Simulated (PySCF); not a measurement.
**Hs¹⁰⁰⁺: ionisation energy**

Hs¹⁰⁰⁺ [He] 2s2 2p4 (3P) → Hs¹⁰¹⁺ [He] 2s2 2p3 (4S), as a difference of total energies. Calculation: PySCF 2.14, in an even-tempered Gaussian basis (17 s from 99 bohr⁻², ratio 2.2; 14 p from 130 bohr⁻², ratio 2.2; 5 d from 490 bohr⁻², ratio 2.4; 5 f from 730 bohr⁻², ratio 2.4; 4 g from 1100 bohr⁻², ratio 2.4); the spin-free X2C one-electron Hamiltonian (Gaussian nucleus). Correlated levels: nothing frozen; virtual orbitals above 40 to 60 times the deepest correlated orbital energy dropped. The calculations carry no spin-orbit coupling.

| method | ionisation energy (eV) |
| --- | --- |
| UHF | 39397.5 |
| LDA | 39381.5 |
| PBE | 39402.9 |
| PBE0 | 39402.0 |
| r2SCAN | 39408.5 |
| M06 | 39397.6 |
| M06-L | 39409.4 |
| MP2 (all electrons) | 39399.6 |
| SCS-MP2 (all electrons) | 39399.8 |

Problem. How much does correlation contribute at MP2 (all electrons)?

Solution. 39399.6 − (39397.5) = 2.1 eV, measured against UHF.

Spin-orbit coupling is strong in these open shells (close to jj coupling). The scalar numbers leave it out and a first-order estimate fails, so it can dominate the gap to the real levels.

For this ion Breit and QED terms and the two-electron picture change, all absent here, outweigh the differences among the correlated methods.

For comparison: 37000 ± 500 eV (theoretical estimate listed by NIST; NIST Atomic Spectra Database, ionization energies).
